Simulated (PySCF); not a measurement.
A GIAO shielding run with PySCF 2.14 (density fitting, non-relativistic, gas phase) on `C=C[C@@H](CF)[SiH2][PH3+]`, [C$_{4}$H$_{11}$FPSi]+:

```
$ OMP_NUM_THREADS=1 python probes_run.py task.json out

{"job": {"kind": "nmr", "xc": "PBE0", "basis": "pcSseg-1"}, "charge": 1, "multiplicity": 1}
C     -2.021864    -1.014707     1.534494
C     -1.139211    -0.229959     0.945375
C     -0.809507    -0.276678    -0.525288
C     -0.818859     1.126303    -1.131343
F      0.330152     1.805814    -0.723205
Si     0.913701    -1.104310    -0.736625
P      2.297912     0.525499     0.194019
H     -2.235076    -0.937663     2.585982
H     -2.577877    -1.759029     0.989015
H     -0.604913     0.523679     1.511282
H     -1.574968    -0.861890    -1.040138
H     -0.793223     1.111848    -2.223209
H     -1.669961     1.714786    -0.780273
H      1.119315    -2.245672     0.148888
H      1.431556    -1.166075    -2.104394
H      1.856447     1.296607     1.236987
H      3.460393     0.021500     0.747135
H      2.827223     1.476264    -0.640361
```

Hardware: 1 thread of an Arm Neoverse V1, shared host. The job also computes population analyses, field gradients.

Question: How large is the calculation?

Answer: 72 electrons, 188 basis functions and 1021 auxiliary functions.

Question: How long does it take, and how much memory does it need?

Answer: 29 s of wall time, with 14 SCF cycles and 4 response iterations; peak memory 1 GiB. Times on a shared host scatter by some tens of per cent.
